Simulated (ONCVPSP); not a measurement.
## u(r) = r·R(r): atom against pseudo-atom (mendelevium (Md))

Columns: radius, all-electron u(r) and pseudo u(r) of the 6s shell (level -66.49 eV) of mendelevium in the configuration [Xe] 4f14 5d10 5f12 6s2 6p6 6d1 7s2; PBE, scalar-relativistic, ONCV scheme, ONCVPSP 4.0.1.

```tsv
r (bohr)	all-electron	pseudo
0.180	0.3325	0.2171
0.360	-0.3550	0.4302
0.540	-0.4592	0.6299
0.720	0.3270	0.7983
0.900	0.9083	0.9121
1.080	1.0999	0.9528
1.260	1.0434	0.9167
1.440	0.8805	0.8170
1.620	0.6951	0.6775
1.800	0.5263	0.5251
1.980	0.3875	0.3874
2.160	0.2799	0.2799
2.340	0.1995	0.1994
2.520	0.1407	0.1407
2.700	0.0985	0.0985
2.880	0.0686	0.0686
3.060	0.0475	0.0475
3.240	0.0328	0.0328
3.420	0.0226	0.0226
3.600	0.0155	0.0155
3.780	0.0106	0.0106
3.960	0.0073	0.0073
4.140	0.0050	0.0050
4.320	0.0034	0.0034
4.500	0.0023	0.0023
4.680	0.0016	0.0016
```

How many radial nodes do the two functions have?

The all-electron 6s function has n − l − 1 = 5 (the table is too coarse to show those close to the nucleus); the pseudo-wave has 0, since the states of the same l below it are removed with the core.

At about which radius was the pseudo-wave matched?

1.90 bohr, where the columns begin to agree (steps of 0.18 bohr).

Is the pseudo-wave norm-conserving?

Yes: the ONCV scheme keeps the norm inside the radius equal to the all-electron one, which fixes the energy derivative of the logarithmic derivative at the level.

Time and hardware: the ONCVPSP run behind this took 3.7 s of wall time on one thread (processor not recorded).
